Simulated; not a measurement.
Reactions of CH6AlFGe (`F[CH2][AlH][GeH3]`).

Program: an electronic-structure code. Geometries: PBE0-D4/def2-TZVP. ΔE: electronic, gas phase. CCSD(T)/CBS adds triple-zeta CCSD(T) − MP2 to the extrapolated MP2 energy (def2 sets, frozen cores). This one scheme is used for every species. DFT in def2-TZVPP. B3LYP here is the variant with VWN-RPA as its local correlation; programs differ in this. Elements past krypton have def2 core potentials. For Ge, I, In outer-core shells are correlated without core-valence functions, which leaves a few kJ/mol of doubt a bond. Scalar relativity is left out up to krypton. One conformer a species, not always the lowest.

```tsv
reaction	B3LYP-D4 (kJ/mol)	ωB97X-V (kJ/mol)
`F[CH2][AlH][GeH3]` + `COC(C)C` → `C[O][AlH][CH2]F` + `C[CH](C)[GeH3]`	-143	-140
`F[CH2][AlH][GeH3]` + `BCS` → `BCSCF` + `[AlH2][GeH3]`	7	4
`F[CH2][AlH][GeH3]` + H₂O → `[OH][GeH3]` + `F[CH2][AlH2]`	13	7
`F[CH2][AlH][GeH3]` + `CBO` → `[CH3][AlH][CH2]F` + `O[BH][GeH3]`	53	51
`F[CH2][AlH][GeH3]` + `O[SiH2][SiH3]` → `FCO[SiH2][SiH3]` + `[AlH2][GeH3]`	25	20
`F[CH2][AlH][GeH3]` + `OB[SiH3]` → `[AlH2][GeH3]` + `OB([SiH3])CF`	-23	-26
`F[CH2][AlH][GeH3]` + SiH₄ → `F[CH2][AlH2]` + `[SiH3][GeH3]`	16	14
`F[CH2][AlH][GeH3]` + `BNC` → `B[NH][GeH3]` + `[CH3][AlH][CH2]F`	-36	-39
`F[CH2][AlH][GeH3]` + `[CH3][In]([F])[I]` → `F[CH2][AlH][I]` + `[CH3][In]([F])[GeH3]`	-36	-35
`F[CH2][AlH][GeH3]` + `O[SiH2]S` → `[OH][AlH][CH2]F` + `S[SiH2][GeH3]`	-33	-31
```

Give the CCSD(T)/CBS values in the same order. (An estimate is asked.)

The program gave: -148, 7, 18, 51, 29, -23, 16, -42, -36, -31 kJ/mol.

Largest T1 diagnostic: 0.014, for `OB[SiH3]`.

Wall-clock times of runs on species here (3 to 15 atoms): PBE0-D4/def2-TZVPP single point (27 runs), 0.2 to 10 s each; wB97X-V/def2-TZVPP single point (27 runs), 0.5 to 26 s each; PBE0-D4/def2-TZVP relaxation (27 runs), 0.8 to 96 s each; PBE0-D4/def2-TZVP vibrational analysis (22 runs), 0.8 s to 12 min each. They ran on 2 to 4 threads of various AMD EPYC, Arm Neoverse and Intel Xeon processors (where recorded). Some hosts were shared, so the times are rough. The program was a development build.
